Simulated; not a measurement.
Species: Be III. Configuration: [He]. Method: Dirac Kohn-Sham, LDA (Slater exchange, Perdew-Zunger correlation), spin-unpolarised, spherical densities, finite nucleus; Fermi nuclear charge, rms radius 2.519 fm; computed with a radial shooting solver on a logarithmic mesh with Libxc functionals.

X-ray form factor f0, the Fourier transform of the density (f0(0) = 2):

sin(theta)/lambda (1/angstrom)  f0 (electrons)
0.05                                     1.991
0.1                                      1.965
0.15                                     1.923
0.2                                      1.866
0.25                                     1.797
0.3                                      1.717
0.4                                      1.539
0.5                                      1.349
0.6                                      1.163
0.8                                      0.837
1                                        0.591
1.25                                     0.381
1.5                                      0.250
2                                        0.114

Time and hardware: the run behind this took 5.5 s (wall time) on one thread (processor not recorded).
